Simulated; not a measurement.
Bk XX, 78 electrons, occupied as [Xe] 4f14 5d10 (the NIST ground configuration). Calculated with a radial shooting solver on a logarithmic mesh with Libxc functionals: scalar-relativistic Kohn-Sham, exchange-only LDA, spin-polarised, spherical densities, point nucleus.

Radial electron density D(r) = 4 pi r^2 rho(r):

r (bohr),D(r) (e/bohr)
0.001802,58.07
0.002081,67.30
0.002384,76.74
0.002753,87.34
0.003154,97.68
0.003613,108.0
0.004173,118.4
0.004781,127.3
0.005477,134.6
0.006326,140.0
0.007247,142.5
0.00837,142.2
0.009589,139.2
0.01099,134.4
0.01269,128.9
0.01454,125.0
0.01679,124.6
0.01923,129.4
0.02204,139.9
0.02545,156.1
0.02916,173.1
0.0334,187.1
0.03858,193.8
0.0442,190.0
0.05104,176.9
0.05848,162.5
0.067,154.3
0.07737,158.1
0.08864,171.7
0.1016,185.2
0.1173,186.0
0.1344,168.9
0.1552,140.6
0.1778,120.9
0.2037,119.0
0.2352,131.0
0.2695,138.4
0.3113,126.9
0.3566,99.89
0.4086,71.06
0.4718,51.93
0.5406,45.68
0.6193,43.20
0.7153,36.88
0.8195,26.50
0.9464,14.85
1.084,6.786
1.242,2.409
1.435,0.5923
1.644,0.1135
1.883,0.01515
2.175,0.001143

D(r) has 4 maxima, at r = 0.00766, 0.0392, 0.110, 0.270 bohr, and minima at 0.0159, 0.0692, 0.193 bohr, inside which lie 1.83, 10.78, 30.11 electrons.

Cost: the run behind this took 0.3 s of wall time on one thread (processor not recorded).
